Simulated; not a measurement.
CH₃O₃Tc⁺, that is TcO3(CH3) with one electron fewer. The state is a doublet with charge 1. Geometry B3LYP-D4/def2-SVP, that of the neutral singlet; atoms count from 1.

```
atom   x (Å)   y (Å)   z (Å)
 Tc1   0.201  -0.801   0.565
  O2  -0.972  -1.933   0.171
  O3   1.750  -1.276   0.130
  O4   0.096  -0.266   2.152
  C5  -0.217   0.862  -0.609
  H6  -0.178   0.557  -1.665
  H7   0.541   1.631  -0.399
  H8  -1.221   1.225  -0.346
```

In the def2 sets Tc takes a core potential; there is no spin–orbit coupling. The charge 1 doublet is spin-contaminated (final ⟨S²⟩ up to 0.84, 0.75 for a pure state).

(1) Estimate the Mulliken populations from the PBE0/def2-TZVP orbitals of the program.

(2) Where does the spin sit?

(3) And the Mayer bond orders between bonded heavy atoms (over 0.3)?

## Answers

(1) 
```tsv
atom	charge (e)	spin (α − β)	d electrons
Tc1	1.52	-0.25	4.66
O2	-0.23	0.68	–
O3	-0.34	-0.11	–
O4	-0.23	0.68	–
C5	-0.41	0.00	–
H6	0.23	0.00	–
H7	0.23	0.00	–
H8	0.22	0.00	–
```
Mulliken values and Mayer orders depend strongly on the basis.

(2) Summed by element: Tc -0.25, O 1.26, C 0.00, H 0.00, of 1 unpaired in all. Largest on single atoms: O2 0.68, O4 0.68, Tc1 -0.25.

(3) Tc1–O2 1.55 (1.68 Å); Tc1–O3 1.93 (1.68 Å); Tc1–O4 1.55 (1.68 Å); Tc1–C5 1.01 (2.08 Å).
